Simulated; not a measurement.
`F[C@H]1O[Si@H]1[SiH3]` + `[OH][MgH]` → `[MgH][O][SiH3]` + `FC1O[SiH2]1`  (cleavage of the Si–Si bond)

Gas-phase electronic energies from the program, PBE0-D4/def2-TZVP geometries. CBS: MP2 limit from def2 TZ/QZ plus the TZ coupled-cluster correction, frozen cores. Functionals use def2-TZVPP. B3LYP here is the variant with VWN-RPA as its local correlation; programs differ in this. For Mg outer-core shells are correlated without core-valence functions, which leaves a few kJ/mol of doubt a bond.

```
          level  ΔE (eV)
          B3LYP    -1.20
 MP2/def2-TZVPP    -1.29
CCSD/def2-TZVPP    -1.27
  HF/def2-QZVPP    -1.53
```

What does CCSD(T)/CBS give? (Best estimate.)

The calculation gave: -1.20 eV. The listed levels differ from it by 0.00, -0.09, -0.07, -0.33 eV.

Largest T1 diagnostic among the species: 0.016.

The D4 term adds +0.03 eV with B3LYP and +0.02 eV with PBE0; it sums over pairs of atoms, weighted by their polarisabilities, and B3LYP, whose exchange is more repulsive, gets the larger term. From PBE to PBE0 (25 % exact exchange), in def2-TZVPP and without D4, ΔE moves by −0.10 eV.

CCSD(T)/CBS has its own doubt, a few kJ/mol and more with outer-core shells, so smaller differences from it don't rank the levels.

Wall times of runs on species here (4 to 10 atoms): PBE0-D4/def2-TZVPP single point (4 runs), 0.4 to 2.9 s each; PBE0-D4/def2-TZVP vibrational analysis (3 runs), 4.2 to 78 s each. They ran on 2 to 4 threads of Arm Neoverse V1 or Arm Neoverse V2 (where recorded). Some hosts were shared, and the program was a development build.
